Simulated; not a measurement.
Basis sets compared for fac-La(acnac)3 (C₁₅H₂₄LaN₃O₃). Charge 0, multiplicity 1. Geometry PBE-D4/def2-SVP. The program on 2 threads of AMD EPYC 7R13 on a shared host and a share (18 GiB) of an NVIDIA H100 80GB HBM3; times are rough, and most runs start from earlier orbitals.

```xyz
46

C    -1.117    3.513    0.332
C    -0.848    4.992    0.516
C    -2.422    3.020    0.468
C    -2.832    1.661    0.290
C    -4.326    1.406    0.371
C     3.120   -0.359    1.951
C     4.622   -0.254    2.105
C     2.370   -1.065    2.902
C     0.948   -1.219    2.908
C     0.365   -1.925    4.119
C     0.851   -0.562   -3.554
C     1.349   -0.088   -4.903
C     0.216   -1.807   -3.444
C    -0.273   -2.399   -2.238
C    -0.809   -3.814   -2.365
La    0.556    0.508   -0.248
N    -2.002    0.659    0.044
N     0.146   -0.770    1.955
N    -0.259   -1.802   -1.055
O    -0.089    2.787    0.043
O     2.617    0.238    0.923
O     1.061    0.240   -2.564
H    -1.757    5.569    0.769
H    -0.092    5.132    1.316
H    -0.403    5.404   -0.413
H    -3.212    3.748    0.699
H    -4.762    1.874    1.276
H    -4.557    0.322    0.388
H    -4.841    1.857   -0.503
H    -2.528   -0.218   -0.081
H     5.007   -0.792    2.992
H     5.115   -0.655    1.194
H     4.913    0.815    2.175
H     2.919   -1.514    3.742
H     0.902   -2.873    4.325
H    -0.712   -2.151    3.983
H     0.475   -1.292    5.024
H    -0.837   -0.966    2.193
H     1.134   -0.802   -5.720
H     0.885    0.892   -5.144
H     2.444    0.087   -4.852
H     0.114   -2.402   -4.363
H    -1.511   -3.901   -3.218
H    -1.331   -4.139   -1.443
H     0.023   -4.523   -2.560
H    -0.631   -2.433   -0.331
```

In the def2 sets La takes a core potential; there is no spin–orbit coupling. Single mean-field runs in def2-SVP, def2-TZVP are fitted with def2-universal-jkfit.

| level | functions | energy (Eh) | HOMO (eV) | LUMO (eV) | wall time |
| --- | --- | --- | --- | --- | --- |
| PBE-D4/def2-SVP | 446 | -1005.9979 | -4.67 | -1.53 | 9 s |
| PBE0-D4/def2-SVP | 446 | -1006.0411 | -5.68 | -0.65 | 4.8 s |

Q: Estimate the rows for PBE-D4/def2-TZVP (with forces), PBE0-D4/def2-TZVP.

A: 
```csv
level,functions,energy (Eh),HOMO (eV),LUMO (eV),wall time
PBE-D4/def2-TZVP (with forces),835,-1007.0577,-4.82,-1.68,16 s
PBE0-D4/def2-TZVP,835,-1007.0883,-5.79,-0.78,9 s
```
